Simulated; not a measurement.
Reaction (substitution at a C–F bond): `C=C(F)[SiH3]` + HBr → `C=C([SiH3])Br` + H–F

Calculated with an electronic-structure code (gas phase, PBE0-D4/def2-TZVP geometries, no zero-point term in ΔE). CCSD(T)/CBS is the MP2 limit (def2-TZVPP, def2-QZVPP) plus CCSD(T) − MP2 in def2-TZVPP, frozen cores. This one scheme is used for every species. DFT in def2-TZVPP. B3LYP here is the variant with VWN-RPA as its local correlation; programs differ in this. For Br outer-core shells are correlated without core-valence functions, which leaves a few kJ/mol of doubt a bond. Scalar relativity is left out up to krypton.

(1) Is it downhill or uphill in electronic energy at CCSD(T)/CBS, and by how much? (An estimate is asked.)

(2) What do these levels give: PBE-D4, ωB97X-V, ωB97M-V, B3LYP, HF/def2-TZVPP, HF/CBS(def2)? (Best estimate.)

Largest T1 diagnostic among the species: 0.013.

## Answers

(1) The program gave: Downhill: ΔE = -0.40 eV.

(2) The calculation gave: PBE-D4 -0.26, ωB97X-V -0.20, ωB97M-V -0.23, B3LYP -0.14, HF/def2-TZVPP -0.10, HF/CBS(def2) -0.10 eV.

The D4 term adds −0.09 eV with B3LYP and −0.05 eV with PBE0; it sums over pairs of atoms, weighted by their polarisabilities, and B3LYP, whose exchange is more repulsive, gets the larger term. In def2-TZVPP, CCSD(T) changes the Hartree–Fock value by −0.25 eV (the triples alone add −0.04 eV) and MP2 changes it by −0.41 eV.

Wall-clock times of runs on species here (2 to 9 atoms): PBE-D4/def2-TZVPP single point (4 runs), 0.2 to 2.2 s each; CCSD(T)/def2-TZVPP single point (4 runs), 0.25 to 93 s each. They ran on 2 to 4 threads of various AMD EPYC and Arm Neoverse processors (where recorded). Some hosts were shared with other jobs. The program was a development build.
